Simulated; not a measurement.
Reactions of CH$_{7}$AlSi$_{2}$, SMILES `[AlH2][SiH]1C[SiH2]1`.

Isolated molecules relaxed with PBE0-D4/def2-TZVP; ΔE leaves out vibrations. CBS: MP2 limit from def2 TZ/QZ plus the TZ coupled-cluster correction, frozen cores. This one scheme is used for every species. DFT in def2-TZVPP. Elements past krypton have def2 core potentials. For Ga, Ge, In, Sn outer-core shells are correlated without core-valence functions, which leaves a few kJ/mol of doubt a bond. Scalar relativity is left out up to krypton. One conformer a species, not always the lowest. Close contacts that the SMILES don't draw, and that count in the energies: H···Si 1.64 Å in `OC[SiH]1C[SiH2]1`; H···Si 1.63 Å in `O[SiH]1C[SiH2]1`.

| reaction | PBE0-D4 (kJ/mol) |
| --- | --- |
| `[AlH2][SiH]1C[SiH2]1` + `[OH][SnH3]` → `[OH][SnH2][AlH2]` + `C1[SiH2][SiH2]1` | 21 |
| `[AlH2][SiH]1C[SiH2]1` + `C=CS` → `C=[C]([AlH2])S` + `C1[SiH2][SiH2]1` | 47 |
| `[AlH2][SiH]1C[SiH2]1` + `[AlH2][CH](S)[GeH3]` → `[AlH2][CH]([AlH2])[GeH3]` + `S[SiH]1C[SiH2]1` | -86 |
| `[AlH2][SiH]1C[SiH2]1` + `F[CH2][InH][F]` → `F[Si]1([AlH2])C[SiH2]1` + `F[CH2][InH2]` | -43 |
| `[AlH2][SiH]1C[SiH2]1` + `[OH][GaH2]` → `[AlH2][O][GaH2]` + `C1[SiH2][SiH2]1` | -80 |
| `[AlH2][SiH]1C[SiH2]1` + `NCN[SiH2]N` → `N[SiH2]N[CH2][AlH2]` + `N[SiH]1C[SiH2]1` | -7 |
| `[AlH2][SiH]1C[SiH2]1` + `CB(F)BCl` → `C[B](F)[AlH2]` + `ClB[SiH]1C[SiH2]1` | 68 |
| `[AlH2][SiH]1C[SiH2]1` + CH₃OH → `OC[SiH]1C[SiH2]1` + `[AlH3]` | 107 |
| `[AlH2][SiH]1C[SiH2]1` + `[OH][AlH][OH]` → `O[SiH]1C[SiH2]1` + `[OH][AlH][AlH2]` | 137 |
| `[AlH2][SiH]1C[SiH2]1` + `C[NH][AlH2]` → `C[N]([AlH2])[AlH2]` + `C1[SiH2][SiH2]1` | -15 |

**Question.** Give the CCSD(T)/CBS values in the same order. (An estimate is asked.)

**Answer.** The program gave: 11, 34, -97, -39, -100, -22, 66, 100, 136, -32 kJ/mol.

Largest T1 diagnostic: 0.015, for `F[Si]1([AlH2])C[SiH2]1`.

Wall times of runs on species here (4 to 14 atoms): PBE0-D4/def2-TZVPP single point (28 runs), 0.35 to 9 s each; PBE0-D4/def2-TZVP relaxation (28 runs), 1.1 s to 5.4 min each; CCSD(T)/def2-TZVPP single point (28 runs), 0.85 s to 8.2 min each; PBE0-D4/def2-TZVP vibrational analysis (22 runs), 6 s to 6.6 min each. They ran on 2 to 4 threads of various AMD EPYC, Arm Neoverse and Intel Xeon processors (where recorded). Some hosts were shared, so the times are rough. The program was a development build.
